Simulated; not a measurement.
Compare A (`C[SiH]1B[SiH2]1`) with its isomer B (`[SiH3]C1B[SiH2]1`).

Computed with an electronic-structure code on PBE0-D4/def2-TZVP structures; ΔE is electronic, products minus reactants. CCSD(T)/CBS adds triple-zeta CCSD(T) − MP2 to the extrapolated MP2 energy (def2 sets, frozen cores). DFT in def2-TZVPP. B3LYP here is the variant with VWN-RPA as its local correlation; programs differ in this.

(1) Which isomer does CCSD(T)/CBS put lower? Give the gap. (An estimate is asked.)

(2) Give E(B) − E(A) in kJ/mol with r2SCAN-D4, CCSD/def2-TZVPP, PBE-D4, CCSD(T)/def2-TZVPP, B3LYP, B2PLYP, HF/def2-TZVPP. (Best estimate.)

(3) Does the order hold for the free energy at 298.15 K (harmonic terms from PBE0-D4)? (An estimate is asked.)

Largest T1 diagnostic: 0.014.

## Answers

(1) Computed: A, by 2.1 kJ/mol.

(2) Computed: r2SCAN-D4 10.7, CCSD/def2-TZVPP -2.7, PBE-D4 25.1, CCSD(T)/def2-TZVPP 5.0, B3LYP 8.1, B2PLYP 4.9, HF/def2-TZVPP -33.4. The order is the other way round with CCSD/def2-TZVPP, HF/def2-TZVPP.

(3) The program gave: No: G(B) − G(A) = -7.2 kJ/mol.

In def2-TZVPP, CCSD(T) changes the Hartree–Fock value by +38.4 kJ/mol (the triples alone add +7.7 kJ/mol) and MP2 by +35.5 kJ/mol. From PBE to PBE0 (25 % exact exchange), in def2-TZVPP and without D4, E(B) − E(A) moves by −12.9 kJ/mol.

Wall times of runs on species here (11 atoms): PBE-D4/def2-TZVPP single point (2 runs), 4.4 to 4.8 s each; r2SCAN-D4/def2-TZVPP single point (2 runs), 8 to 10 s each; PBE0-D4/def2-TZVP relaxation (2 runs), 47 to 72 s each; CCSD(T)/def2-TZVPP single point (2 runs), 9.5 to 11 min each. They ran on 2 threads of Arm Neoverse V1. The hosts were shared, and the program was a development build.
